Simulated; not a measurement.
Values are calculated unless marked as measured or tabulated.
Species: Fr III. Configuration: [Hg] 6p5 (the NIST ground configuration). Code: a radial shooting solver on a logarithmic mesh with Libxc functionals. Model: Dirac Kohn-Sham, PBE, spin-unpolarised, spherical densities, point nucleus; open shells fill j = l - 1/2 first.

Unscreened Slater integrals over Kohn-Sham orbitals (eV). Large and small components are both included.

\begin{tabular}{lr}
integral & value \\ \hline
F0(6p3/2,6p3/2) & 11.018 \\
F2(6p3/2,6p3/2) & 6.0339 \\
F0(6p3/2,6p1/2) & 11.604 \\
G2(6p3/2,6p1/2) & 6.0948 \\
F0(6p3/2,6s1/2) & 12.190 \\
G1(6p3/2,6s1/2) & 7.2734 \\
F0(6p3/2,5d5/2) & 13.509 \\
F2(6p3/2,5d5/2) & 4.3269 \\
G1(6p3/2,5d5/2) & 1.3622 \\
G3(6p3/2,5d5/2) & 1.2620 \\
F0(6p1/2,6p1/2) & 12.341 \\
F0(6p1/2,6s1/2) & 13.101 \\
G1(6p1/2,6s1/2) & 8.9033 \\
F0(6p1/2,5d5/2) & 14.897 \\
G3(6p1/2,5d5/2) & 1.9161 \\
F0(6s1/2,6s1/2) & 14.069 \\
F0(6s1/2,5d5/2) & 16.557 \\
G2(6s1/2,5d5/2) & 3.2107 \\
F0(5d5/2,5d5/2) & 23.385 \\
F2(5d5/2,5d5/2) & 12.363 \\
F4(5d5/2,5d5/2) & 8.3595 \\
\end{tabular}

The run behind this took 0.21 s of wall time on one thread (processor not recorded).
